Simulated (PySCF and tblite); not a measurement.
The numbers below are computed, except where a source is named.
C6H11Br, numbered as in [Br:1][CH:2]1[CH2:3][CH2:4][CH2:5][CH2:6][CH2:7]1.

Geometries GFN2-xTB; weights from PBE0-D3(BJ)/pcSseg-1 (IEF-PCM, chloroform) energies and GFN2-xTB thermal corrections, with symmetry numbers and mirror pairs. Conformers within 3 kcal/mol (GFN2-xTB free energy) were kept, 8 at most. (PySCF 2.14, tblite 0.8.)

Rotational constants are equilibrium values for the commonest isotopes; dipoles come from the energy level named and are polarised by its solvent model.

The 6-ring runs over atoms 2–3–4–5–6–7.

```
conformer                                       shape  symmetry  weight %
        1  6-ring chair (all substituents equatorial)        Cs      58.3
        2                    6-ring chair (Br1 axial)        Cs      41.7
```

Sets of constants, in random order:

```csv
set,A (MHz),B (MHz),C (MHz),abs μa (D),abs μb (D),abs μc (D)
P,4332,896,779,3.11,0.00,0.44
Q,3091,1194,1095,2.35,0.00,1.45
```

Problem. Match each set to its conformer.

Solution. P is conformer 1, Q is conformer 2.

Time and hardware: the run behind this (18 atoms in its input) took 2.2 min on one thread of Intel Xeon 6975P-C. The host was shared with other jobs, which can slow a run.
